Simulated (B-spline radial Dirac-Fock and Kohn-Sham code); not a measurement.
# Diagram lines of No⁴⁰⁺

System: nobelium as No⁴⁰⁺ in the configuration 1s2 2s2 2p6 3s2 3p6 3d10 4s2 4p6 4d10 4f14 5s2.

Level of theory: Dirac-Fock energy differences between relaxed states, corrected for Breit and QED terms; a radial atomic solver. A line energy is the difference of two single-hole energies; the list is a selection of electric-dipole transitions between resolved j subshells. Electron correlation is not included.

```
 line  energy (eV)  wavelength (Å)
 Kβ2'     147863.8        0.083850
Kβ2''     147428.3        0.084098
  Kβ1     143555.5        0.086367
  Kβ3     142020.2        0.087300
  Kα1     127374.5        0.097338
  Kα2     120962.7         0.10250
  Lγ3      27872.1         0.44483
  Lγ2      27436.6         0.45189
  Lγ1      27222.8         0.45544
  Lγ5      26257.2         0.47219
  Lβ3      23563.8         0.52616
  Lβ1      23265.6         0.53291
```

Values without a named source are computed, but for edge energies of neutral atoms, which are taken from tables.
